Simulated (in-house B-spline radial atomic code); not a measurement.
Ionising Th III (Th2+) with different functionals

Computed with a radial B-spline atomic code at the basis-set limit: scalar-relativistic (spin-free X2C) Hamiltonian, Fermi nucleus of rms radius 5.7848 fm, spin-polarised at highest spin, spherical fractional occupations for the functionals, the average over the highest-spin determinants for Hartree-Fock. The ionisation energy is the difference of two self-consistent energies, [Rn] 5f1 6d1 → [Rn] 5f1, without Breit or QED terms; ε is the level of the shell that loses the electron (its least bound occupied spin orbital). There is no spin-orbit coupling in this Hamiltonian.

Hybrids are left out here: with spherical fractional occupations of an open shell their exact exchange keeps a self-interaction that integer-occupation calculations don't have.

```csv
method,rung,ΔSCF (eV),-ε(6d) (eV)
Hartree-Fock,Hartree-Fock,16.79,17.02
LDA VWN5,LDA,17.94,14.26
LDA PW92,LDA,?,?
LDA exchange-only,LDA,16.92,13.34
PBE,GGA,17.79,14.10
PBEsol,GGA,17.77,14.10
BLYP,GGA,17.68,13.95
RPBE,GGA,17.73,14.03
PW91,GGA,17.84,14.15
BP86,GGA,17.84,14.20
AM05,GGA,17.70,14.05
OLYP,GGA,17.63,13.87
TPSS,meta-GGA,17.59,13.91
SCAN,meta-GGA,17.54,14.00
r2SCAN,meta-GGA,?,?
revTPSS,meta-GGA,17.53,13.87
```

(1) What does LDA PW92 give?

(2) What does r2SCAN give?

(3) How do they compare with the NIST value?

Results:

(1) ΔSCF 17.94 eV, and -ε(6d) = 14.25 eV.

(2) ΔSCF 17.40 eV, and -ε(6d) = 13.87 eV.

(3) NIST lists 18.32 eV ± 0.05 (semi-empirical, ground level to ground level). Errors run from -1.53 to -0.38 eV; LDA VWN5 is closest (-0.38 eV), though others lie within the uncertainty of it, and part of that can be cancellation, since the calculations leave out spin-orbit coupling, Breit-QED terms, multiplet and fine-structure energies. Hartree-Fock also lacks correlation.

Timing: 16 timed runs behind this took 0.48 to 0.89 s of wall time each (median 0.54 s), on one thread (processor not recorded).
